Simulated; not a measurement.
Results of a calculation; reference values are marked as such.
Exchange energies: the exact (Fock) value of the Kohn-Sham orbitals and density-functional approximations, as 100 (|E| - |E exact|)/|E exact|, negative where the magnitude is too small. Species: Am+ [Rn] 5f7 7s1; Gd3+ [Xe] 4f7; N4+ [He] 2s1; Zr4+ [Kr]; Cs [Xe] 6s1. Code: a radial shooting solver on a logarithmic mesh with Libxc functionals. Model: non-relativistic Kohn-Sham, PBE, spin-polarised, spherical densities, point nucleus. Every spin shell is full or empty, so the densities are truly spherical. Functionals are evaluated on that one density, not self-consistently.

\begin{tabular}{lrrrrr}
functional & Am+ & Gd3+ & N4+ & Zr4+ & Cs \\ \hline
exact (hartree) & -454.678 & -235.773 & -4.66478 & -109.439 & -184.037 \\
LDA & -3.51 & -4.21 & -13.29 & -5.39 & -4.69 \\
PBEsol & -1.67 & -1.92 & -5.59 & -2.49 & -2.21 \\
PW86 & -0.44 & -0.19 & +0.42 & -0.08 & -0.24 \\
WC & -0.57 & -0.63 & -3.32 & -0.98 & -0.84 \\
SOGGA & -1.68 & -1.93 & -5.77 & -2.51 & -2.22 \\
B86b & -0.01 & +0.10 & -0.40 & 0.00 & -0.02 \\
EV93 & -0.55 & -0.32 & +4.34 & -0.14 & -0.38 \\
TPSS & -0.46 & -0.27 & +0.36 & -0.19 & -0.33 \\
Tao-Mo & -0.82 & -0.73 & +0.48 & -0.74 & -0.83 \\
TASK & -1.70 & -1.97 & -1.60 & -2.36 & -2.21 \\
\end{tabular}

Run times: 5 timed runs behind this took 0.13 to 0.47 s of wall time each (median 0.36 s), on one thread of Arm Neoverse N1. The hosts were shared with other jobs.
